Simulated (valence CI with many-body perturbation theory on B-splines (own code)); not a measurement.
**E1 transitions of Fm66+**

Calculated by configuration interaction combined with many-body perturbation theory (CI+MBPT): six valence electrons over a frozen Dirac-Fock core [Ar] 3d10, radial functions for each j: 9 s, 9 p, 8 d, 6 f, 3 g, 1 h, with the one-electron correlation potential Σ1 (screened to all orders), the two-electron term Σ2, the three-electron term Σ3, Breit, model QED; selected single and double excitations, second order for the rest, scaled by the run's own slope (own B-spline code, finite nucleus).

No measured spectrum was set against this ion. As an estimate, large intervals hold to a few tenths of a per cent, small ones and those within an open d or f shell to about a per cent. Among the levels kept, up to 690 cm⁻¹ of a level comes from second order outside the variational space, and about a tenth of that is noise between levels of different J, which matters for small intervals.

Lines 101 to 150 of 179 in falling wavelength, among levels below 56.577 Ry, chosen from the strongest by gf and those to the six lowest levels. Wavelengths and rates use the calculated energies. Electric multipoles are in the length gauge with retardation, E1 and E2 with the static RPA response of the core. Weak lines are less certain than strong ones. Lines between different terms over intervals too small for the method are left out, as are lines whose strength nearly cancels. The highest levels of a list are the least certain.

Levels are named by their leading jj configuration (3d3/2^4 stands for four electrons in 3d with j = 3/2), which in mixed levels can hold well under half, so a name can repeat and another be missing. Letters in brackets count levels of one name in rising energy.

```tsv
λ vac (Å)	Upper	Lower	A (s⁻¹)	log gf	Branch %
47.64	(4s^2 4p1/2^2 4d3/2 4d5/2) J=3	(4s^2 4p1/2^2 4p3/2 4d5/2) J=4	2.32e+10	-1.26	3.0
47.03	(4s^2 4p1/2^2 4d3/2 4d5/2) J=4	(4s^2 4p1/2^2 4p3/2 4d5/2) J=4	6.19e+10	-0.73	16.8
47.00	(4s^2 4p1/2^2 4d3/2 4d5/2) J=1	(4s^2 4p1/2^2 4p3/2 4d5/2) J=2	4.43e+10	-1.36	3.6
46.99	(4s^2 4p1/2 4p3/2^2 4d3/2) J=2 [b]	(4s^2 4p1/2 4p3/2^3) J=1	3.46e+09	-2.24	0.5
46.97	(4s^2 4p1/2^2 4p3/2 4f5/2) J=2	(4s^2 4p1/2^2 4p3/2 4d5/2) J=1	4.65e+09	-2.11	0.4
46.96	(4s^2 4p1/2^2 4d3/2^2) J=0	(4s^2 4p1/2^2 4p3/2 4d3/2) J=1	1.37e+11	-1.34	100.0
46.78	(4s^2 4p1/2^2 4p3/2 4f5/2) J=3	(4s^2 4p1/2^2 4p3/2 4d5/2) J=3	1.60e+10	-1.43	1.2
46.52	(4s^2 4p1/2^2 4p3/2 4f5/2) J=1	(4s^2 4p1/2^2 4p3/2 4d5/2) J=1	1.07e+10	-1.98	1.1
45.90	(4s^2 4p1/2 4p3/2^2 4d3/2) J=3 [b]	(4s^2 4p1/2 4p3/2^3) J=2	4.42e+09	-2.01	0.0
45.88	(4s^2 4p1/2^2 4p3/2 4f5/2) J=2	(4s^2 4p1/2^2 4p3/2 4d5/2) J=3	1.30e+10	-1.69	1.2
45.44	(4s^2 4p1/2 4p3/2^2 4d3/2) J=2 [c]	(4s^2 4p1/2 4p3/2^3) J=2	1.04e+09	-2.80	0.0
44.98	(4s^2 4p1/2 4p3/2^2 4d3/2) J=1 [b]	(4s^2 4p1/2 4p3/2^3) J=2	1.67e+10	-1.82	0.1
44.61	(4s^2 4p1/2^2 4p3/2 4f5/2) J=4	(4s^2 4p1/2^2 4p3/2 4d5/2) J=3	1.82e+09	-2.31	0.1
44.42	(4s^2 4p1/2 4p3/2^2 4d3/2) J=2 [c]	(4s^2 4p1/2 4p3/2^3) J=1	3.96e+09	-2.23	0.0
44.25	(4s^2 4p1/2^2 4p3/2 4f5/2) J=3	(4s^2 4p1/2^2 4p3/2 4d5/2) J=2	1.07e+09	-2.66	0.1
43.98	(4s^2 4p1/2 4p3/2^2 4d3/2) J=1 [b]	(4s^2 4p1/2 4p3/2^3) J=1	9.33e+09	-2.09	0.0
43.45	(4s^2 4p1/2^2 4p3/2 4f5/2) J=2	(4s^2 4p1/2^2 4p3/2 4d5/2) J=2	1.01e+10	-1.85	0.9
43.15	(4s^2 4p1/2^2 4p3/2 4f5/2) J=3	(4s^2 4p1/2^2 4p3/2 4d5/2) J=4	1.22e+08	-3.62	0.0
43.06	(4s^2 4p1/2^2 4p3/2 4f5/2) J=1	(4s^2 4p1/2^2 4p3/2 4d5/2) J=2	8.06e+09	-2.17	0.8
41.42	(4s^2 4p1/2^2 4p3/2 4f7/2) J=3	(4s^2 4p1/2^2 4p3/2 4d5/2) J=3	7.80e+10	-0.85	14.4
41.29	(4s^2 4p1/2^2 4p3/2 4f5/2) J=4	(4s^2 4p1/2^2 4p3/2 4d5/2) J=4	6.23e+09	-1.84	0.3
41.22	(4s^2 4p1/2^2 4p3/2 4f7/2) J=4	(4s^2 4p1/2^2 4p3/2 4d5/2) J=3	1.57e+11	-0.44	27.2
40.69	(4s^2 4p1/2^2 4p3/2 4f7/2) J=2	(4s^2 4p1/2^2 4p3/2 4d5/2) J=1	2.67e+11	-0.48	48.9
39.42	(4s^2 4p1/2^2 4p3/2 4f7/2) J=3	(4s^2 4p1/2^2 4p3/2 4d5/2) J=2	4.49e+11	-0.14	82.6
38.58	(4s^2 4p1/2^2 4p3/2 4f7/2) J=5	(4s^2 4p1/2^2 4p3/2 4d5/2) J=4	6.05e+11	0.17	100.0
38.54	(4s^2 4p1/2^2 4p3/2 4f7/2) J=3	(4s^2 4p1/2^2 4p3/2 4d5/2) J=4	3.54e+09	-2.26	0.7
38.37	(4s^2 4p1/2^2 4p3/2 4f7/2) J=4	(4s^2 4p1/2^2 4p3/2 4d5/2) J=4	1.61e+11	-0.49	27.9
38.02	(4s^2 4p1/2^2 4p3/2 4f7/2) J=2	(4s^2 4p1/2^2 4p3/2 4d5/2) J=2	2.66e+11	-0.54	48.6
35.37	(4s^2 4p1/2^2 4d5/2^2) J=2	(4s^2 4p1/2^2 4p3/2 4d5/2) J=1	7.92e+11	-0.13	33.9
35.24	(4s^2 4p1/2^2 4d3/2 4d5/2) J=3	(4s^2 4p1/2^2 4p3/2 4d3/2) J=3	2.40e+11	-0.50	31.0
35.03	(4s^2 4p1/2^2 4d5/2^2) J=4	(4s^2 4p1/2^2 4p3/2 4d5/2) J=3	2.09e+12	0.54	81.8
34.90	(4s^2 4p1/2^2 4d3/2 4d5/2) J=4	(4s^2 4p1/2^2 4p3/2 4d3/2) J=3	3.01e+11	-0.31	81.7
34.86	(4s^2 4p1/2^2 4p3/2 4d5/2) J=2	(4s^2 4p1/2^2 4p3/2^2) J=2	7.04e+11	-0.19	100.0
34.75	(4s^2 4p1/2^2 4d5/2^2) J=2	(4s^2 4p1/2^2 4p3/2 4d5/2) J=3	2.76e+11	-0.60	11.8
34.61	(4s^2 4p1/2^2 4d3/2 4d5/2) J=2	(4s^2 4p1/2^2 4p3/2 4d3/2) J=3	2.53e+10	-1.64	2.5
34.60	(4s^2 4p1/2^2 4d3/2 4d5/2) J=3	(4s^2 4p1/2^2 4p3/2 4d3/2) J=2	4.75e+11	-0.22	61.5
34.57	(4s^2 4p1/2^2 4d3/2 4d5/2) J=2	(4s^2 4p1/2^2 4p3/2 4d3/2) J=1	4.12e+11	-0.43	41.1
34.16	(4s^2 4p1/2^2 4d3/2 4d5/2) J=1	(4s^2 4p1/2^2 4p3/2 4d3/2) J=1	5.28e+11	-0.56	43.4
34.15	(4s^2 4p1/2^2 4d5/2^2) J=0	(4s^2 4p1/2^2 4p3/2 4d5/2) J=1	2.32e+12	-0.39	100.0
34.12	(4s^2 4p1/2^2 4p3/2 4d5/2) J=1	(4s^2 4p1/2^2 4p3/2^2) J=0	1.14e+12	-0.22	88.9
34.03	(4s^2 4p1/2^2 4d3/2 4d5/2) J=1	(4s^2 4p1/2^2 4p3/2 4d3/2) J=0	5.62e+11	-0.53	46.2
33.99	(4s^2 4p1/2^2 4d3/2 4d5/2) J=2	(4s^2 4p1/2^2 4p3/2 4d3/2) J=2	5.29e+11	-0.34	52.8
33.60	(4s^2 4p1/2^2 4d3/2 4d5/2) J=1	(4s^2 4p1/2^2 4p3/2 4d3/2) J=2	7.08e+10	-1.44	5.8
33.43	(4s^2 4p1/2^2 4p3/2 4d5/2) J=3	(4s^2 4p1/2^2 4p3/2^2) J=2	2.05e+12	0.38	100.0
33.34	(4s^2 4p1/2^2 4d5/2^2) J=2	(4s^2 4p1/2^2 4p3/2 4d5/2) J=2	1.27e+12	0.02	54.2
32.95	(4s^2 4p1/2^2 4d5/2^2) J=4	(4s^2 4p1/2^2 4p3/2 4d5/2) J=4	4.59e+11	-0.17	17.9
32.88	(4s^2 4p1/2^2 4p3/2 4d5/2) J=1	(4s^2 4p1/2^2 4p3/2^2) J=2	1.42e+11	-1.16	11.1
32.72	(4s^2 4p1/2^2 4p3/2 4f5/2) J=3	(4s^2 4p1/2^2 4p3/2 4d3/2) J=3	6.37e+10	-1.15	4.9
32.28	(4s^2 4p1/2^2 4p3/2 4f5/2) J=2	(4s^2 4p1/2^2 4p3/2 4d3/2) J=3	4.51e+10	-1.45	4.1
32.25	(4s^2 4p1/2^2 4p3/2 4f5/2) J=2	(4s^2 4p1/2^2 4p3/2 4d3/2) J=1	8.69e+11	-0.17	78.7
```

**Question.** How does gf follow from A for the line at 32.95 Å?

**Answer.** gf = 1.4992 × (2J+1)_upper × A / σ², with σ = 3034858 cm⁻¹ and 2J+1 = 9: gf = 0.672.

Run time: the calculation behind this took 11 min (wall time) on one thread of Intel Xeon at 2.3 GHz. The host was shared with other jobs.
